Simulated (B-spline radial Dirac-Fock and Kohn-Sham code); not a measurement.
## Binding energies of Ds⁶⁹⁺

System: Ds⁶⁹⁺, configuration 1s2 2s2 2p6 3s2 3p6 3d10 4s2 4p6 4d5 (predicted ground configuration); nuclear rms radius 6.0522 fm (A = 282).

Input file task.json (cfg lists n, l and occupation; rrms is the nuclear radius in fm):

```json
{"items": [{
  "Z": 110,
  "q": 69,
  "cfg": [[1, 0, 2], [2, 0, 2], [2, 1, 6], [3, 0, 2], [3, 1, 6], [3, 2, 10], [4, 0, 2], [4, 1, 6], [4, 2, 5]],
  "A": 282,
  "rrms": 6.0522,
  "do": ["binding"]
}]}
```

Run with: `python xray_run.py task.json out`

Model: Dirac-Fock (average of configuration) total-energy differences with a finite nucleus, the Breit interaction including its frequency dependence, and self-energy and vacuum-polarisation corrections. Program: a radial B-spline solver. Correlation and solid-state effects are left out. Energies are counted from the vacuum level.

All terms are in eV, carry their sign (relaxation lowers the binding energy) and add up to the binding energy; ⟨r⟩ is the mean radius of the orbital in the initial state.

| subshell | −ε (Koopmans) | relaxation | Gaunt | retardation | self-energy | vacuum polarisation | binding energy | ⟨r⟩ (bohr) |
| --- | --- | --- | --- | --- | --- | --- | --- | --- |
| 1s | 187574.5 | -83.23 | -1022.80 | 99.46 | -746.84 | 252.19 | 186073.3 | 0.010 |
| 2s | 41440.4 | -33.08 | -142.81 | 12.43 | -141.33 | 47.95 | 41183.6 | 0.042 |
| 2p1/2 | 40390.5 | -40.48 | -232.38 | 17.11 | -29.40 | 11.21 | 40116.6 | 0.033 |
| 2p3/2 | 30587.7 | -29.75 | -129.64 | 34.07 | -12.77 | -1.23 | 30448.4 | 0.046 |
| 3s | 14175.7 | -8.96 | -33.51 | 3.33 | -33.48 | 11.84 | 14115.0 | 0.109 |
| 3p1/2 | 13691.6 | -10.45 | -51.70 | 3.13 | -7.96 | 3.11 | 13627.7 | 0.101 |
| 3p3/2 | 11251.3 | -7.31 | -28.92 | 7.86 | -4.00 | -0.39 | 11218.5 | 0.123 |
| 3d3/2 | 10527.0 | -9.87 | -22.10 | 2.21 | 1.54 | -0.44 | 10498.3 | 0.105 |
| 3d5/2 | 10098.7 | -8.79 | -16.05 | 2.44 | 0.57 | -0.40 | 10076.5 | 0.111 |
| 4s | 6592.5 | -1.47 | -11.39 | 1.29 | -11.02 | 3.92 | 6573.8 | 0.222 |
| 4p1/2 | 6358.9 | -1.70 | -16.85 | 1.15 | -2.59 | 1.06 | 6340.0 | 0.217 |
| 4p3/2 | 5538.3 | -1.17 | -9.49 | 2.83 | -1.38 | -0.14 | 5529.0 | 0.249 |
| 4d | 5124.3 | -1.29 | -5.88 | 1.02 | 0.26 | -0.14 | 5118.3 | 0.244 |

For the deepest level, K (1s), the Breit terms make up -0.496 % of the binding energy, QED -0.266 % and orbital relaxation -0.045 %.

Going to the tabulated ground configuration of the next ion removes an electron from N4,5 (4d), computed at 5118.3 eV. NIST lists 5060 ± 50 eV as the ionisation energy of this species (theoretical), -58.26 eV from the computed value. Where a p, d or f shell is open in either ion the computed value averages over both j values and all terms, while the table refers to the lowest levels; that difference holds spin-orbit splitting (largest in heavy or highly charged ions), term energies where several electrons share open shells, and correlation, and it can reach 10 % or more.
